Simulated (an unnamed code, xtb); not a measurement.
One start relaxed at several levels (xtb for GFN2-xTB, else the unnamed code in def2-TZVP; the unnamed code runs unrestricted): Al(Me)Cl (intended: SMILES [CH3][Al][Cl]), reference geometry (rough xTB geometry).

```xyz
6

Al     0.8556     1.0905     0.0216
C     -0.6753    -0.2239    -0.1296
H     -0.9860    -0.6091     0.8474
H     -0.4020    -1.0910    -0.7381
H     -1.5527     0.2359    -0.5918
Cl     2.7605     0.5977     0.5905
```
Charge 0, spin multiplicity 2.

Bonds are judged by distance (1.2 times the sum of covalent radii, 1.32 for bridging hydrogen, 1.5 where pieces are held stiffly; atoms across a flat four-ring of two O, N, S or halogen bridges, and doubly bridged s-block atoms, are not joined).

The multiplicity alone is fixed; the levels may sit in different spatial states.

```json
[
 {"level": "GFN2-xTB", "first stationary point": "minimum", "lowering from it (kcal/mol)": "0.0", "final structure": "same bonds", "point group": "C1 (close to Cs)", "Al–C bonds (Å)": "2.023", "Al–Cl bonds (Å)": "2.049", "C–H bonds (Å)": "1.093 to 1.095", "lowest mode (cm⁻¹)": "57", "rough cost (core-s, shared machine)": "-"},
 {"level": "PBE", "first stationary point": "minimum", "lowering from it (kcal/mol)": "0.0", "final structure": "same bonds", "point group": "Cs", "Al–C bonds (Å)": "1.980", "Al–Cl bonds (Å)": "2.140", "C–H bonds (Å)": "1.098 to 1.102", "lowest mode (cm⁻¹)": "61", "rough cost (core-s, shared machine)": "60"},
 {"level": "PBE0", "first stationary point": "minimum", "lowering from it (kcal/mol)": "0.0", "final structure": "same bonds", "point group": "Cs", "Al–C bonds (Å)": "1.964", "Al–Cl bonds (Å)": "2.123", "C–H bonds (Å)": "1.091 to 1.095", "lowest mode (cm⁻¹)": "60", "rough cost (core-s, shared machine)": "100"}
]
```

GFN2-xTB: This xTB method has no spin polarisation; the multiplicity only sets the occupations.
PBE, PBE0: At the end point <S²> = 0.75.
